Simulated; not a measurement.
The same ligand exchange along the group Mg, Zn, Cd.

Program: an electronic-structure code. Geometries: PBE0-D4/def2-TZVP. ΔE: electronic, gas phase. CCSD(T)/CBS adds triple-zeta CCSD(T) − MP2 to the extrapolated MP2 energy (def2 sets, frozen cores). This one scheme is used for every species. Functionals use def2-TZVPP. Elements past krypton have def2 core potentials. For Cd, Mg outer-core shells are correlated without core-valence functions, which leaves a few kJ/mol of doubt a bond. Scalar relativity is left out up to krypton. One conformer a species, not always the lowest.

```
                                     reaction  RPA@PBE/def2-TZVPP (kJ/mol)  CCSD(T)/CBS(def2) (kJ/mol)
`C[S][Mg][Cl]` + HCl → `[Cl][Mg][Cl]` + CH₃SH                          -79                         -83
`C[S][Zn][Cl]` + HCl → `[Cl][Zn][Cl]` + CH₃SH                          -44                         -46
`C[S][Cd][Cl]` + HCl → `[Cl][Cd][Cl]` + CH₃SH                          -35                         -37
```

Largest T1 diagnostic: 0.013, for `C[S][Zn][Cl]`.

Wall times of runs on species here: PBE0-D4/def2-TZVP vibrational analysis (8 runs), 1.5 s to 3.4 min each. They ran on 2 to 4 threads of Arm Neoverse V2 or Intel Xeon 6975P-C (where recorded). Some shared hosts; development build.
